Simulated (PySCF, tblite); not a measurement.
Isomers of C6H16N2, one GFN2-xTB conformer each. Single-point energies are computed at PBE0/pcSseg-1 (PySCF, gas phase, no added dispersion term), electronic only.

| SMILES | GFN2-xTB relative energy (kcal/mol) |
| --- | --- |
| CN(N)CC(C)(C)C | 1.0 |
| CCNN(C)C(C)C | 0.0 |
| CCCN(CC)NC | 2.0 |
| CCCN(N)C(C)C | 1.6 |
| CCN(NC)C(C)C | 0.0 |

Conformers: `[CH3:1][N:2]([NH2:3])[CH2:4][C:5]([CH3:6])([CH3:7])[CH3:8]` with C1–N2–N3–H -69° and 50°, C1–N2–C4–C5 159°; `[CH3:1][CH2:2][NH:3][N:4]([CH3:5])[CH:6]([CH3:7])[CH3:8]` with C1–C2–N3–N4 -66°, C2–N3–N4–C5 -86°, N3–N4–C6–C7 -56°; `[CH3:1][CH2:2][CH2:3][N:4]([CH2:5][CH3:6])[NH:7][CH3:8]` with C1–C2–C3–N4 -178°, C2–C3–N4–C5 171°, C3–N4–C5–C6 -79°, C3–N4–N7–C8 -78°; `[CH3:1][CH2:2][CH2:3][N:4]([NH2:5])[CH:6]([CH3:7])[CH3:8]` with C1–C2–C3–N4 -60°, C2–C3–N4–N5 -75°, C3–N4–N5–H 78° and -42°, C3–N4–C6–C7 -168°; `[CH3:1][CH2:2][N:3]([NH:4][CH3:5])[CH:6]([CH3:7])[CH3:8]` with C1–C2–N3–N4 69°, C2–N3–N4–C5 -144°, C2–N3–C6–C7 75°.

Task: What does PBE0/pcSseg-1 give for the same structures?

Result: 
```csv
SMILES,PBE0/pcSseg-1 E (Eh),PBE0/pcSseg-1 (kcal/mol),GFN2-xTB (kcal/mol),point group
CCCN(N)C(C)C,-347.27786,0.0,1.6,C1
CN(N)CC(C)(C)C,-347.27324,2.9,1.0,C1
CCNN(C)C(C)C,-347.27050,4.6,0.0,C1
CCN(NC)C(C)C,-347.26890,5.6,0.0,C1
CCCN(CC)NC,-347.26390,8.8,2.0,C1
```

GFN2-xTB puts CCNN(C)C(C)C lowest instead; measured from each level's own lowest isomer, the values differ by up to 6.8 kcal/mol (CCCN(CC)NC: 2.0 against 8.8). Neighbours under 2.5 kcal/mol apart (CN(N)CC(C)(C)C and CCNN(C)C(C)C; CCNN(C)C(C)C and CCN(NC)C(C)C) can change places with a better method, another conformer or zero-point energy.

Task: Which frontier levels, dipoles and rotational constants go with these structures?

Result: 
| SMILES | HOMO (eV, PBE0/pcSseg-1) | LUMO (eV) | dipole (D) | A, B, C (MHz) |
| --- | --- | --- | --- | --- |
| CCCN(N)C(C)C | -6.20 | 1.19 | 1.45 | 3310, 1156, 1099 |
| CN(N)CC(C)(C)C | -6.25 | 1.22 | 2.02 | 3157, 1321, 1196 |
| CCNN(C)C(C)C | -6.43 | 1.48 | 1.37 | 2842, 1420, 1138 |
| CCN(NC)C(C)C | -6.16 | 1.32 | 1.45 | 2174, 1586, 1218 |
| CCCN(CC)NC | -5.96 | 1.39 | 1.45 | 2301, 1337, 938.9 |

Task: What happens when harmonic zero-point energies from GFN2-xTB frequencies are added?

Result: 
```tsv
SMILES	ZPE (kcal/mol)	electronic (kcal/mol)	with ZPE (kcal/mol)
CCCN(N)C(C)C	137.0	0.0	0.0
CN(N)CC(C)(C)C	136.6	2.9	2.5
CCNN(C)C(C)C	136.6	4.6	4.2
CCN(NC)C(C)C	136.4	5.6	5.1
CCCN(CC)NC	136.8	8.8	8.5
```

The zero-point energies span 0.6 kcal/mol. The order is unchanged.

Wall-clock times with 24 atoms in the input, where recorded: PBE0/pcSseg-1 NMR shielding in PySCF (5 runs), 35 s to 1.9 min each. They ran on one thread of Arm Neoverse V1 (where recorded). The times give a sense of scale. Some hosts were shared, so the times are rough.
